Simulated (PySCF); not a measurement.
# Deuteron quadrupole couplings in `C=C(/C=C/F)C(F)(F)F`

Species: C₅H₄F₄.
Z-matrix (Å and degrees, GFN2-xTB geometry), rows numbered from 1:
```
C 
C   1  1.3328
C   2  1.4499  1  123.28
C   3  1.3295  2  125.65  1   179.93
F   4  1.3343  3  120.26  2  -179.97
C   2  1.5098  1  119.71  3   179.92
F   6  1.3458  2  112.32  1  -120.15
F   6  1.3456  2  112.28  1   120.38
F   6  1.3374  2  113.11  1     0.17
H   1  1.0754  2  120.71  3    -0.01
H   1  1.0757  2  122.13  3   179.95
H   3  1.0806  2  115.64  1     0.04
H   4  1.0797  3  127.90  2     0.09
```

Level: PBE0/pcSseg-1 (PySCF, non-relativistic); Q(2H) = 0.00286 b; rigid geometry, the same for H and D, with no vibrational averaging.

Question: Rank these positions by the coupling χzz of a deuteron there, largest first.
A. H11 (vinylic hydrogen)
B. H12 (vinylic hydrogen)
C. H13 (vinylic hydrogen)

Answer: A (223 kHz), B (218 kHz), C (210 kHz).

Q: Tabulate Vzz, the asymmetry η and χzz = 234.96 MHz × Q × Vzz for every hydrogen position.

A: 
```tsv
atom	bonded to	bond length (Å)	Vzz (au)	η	χzz (kHz)
H10	C1	1.075	0.3364	0.05	226
H11	C1	1.076	0.3325	0.05	223
H12	C3	1.081	0.3244	0.09	218
H13	C4	1.080	0.3132	0.12	210
```

The structure is a single GFN2-xTB conformer in the gas phase; no vibrational or solvent corrections. GFN2-xTB bond lengths can be off by several hundredths of an ångström, more for odd bonds, and the gradients follow them. A larger basis could move these couplings by a tenth or more.

The PBE0/pcSseg-1 NMR shielding run behind this (13 atoms in its input) took 33 s of wall time on one thread (processor not recorded).
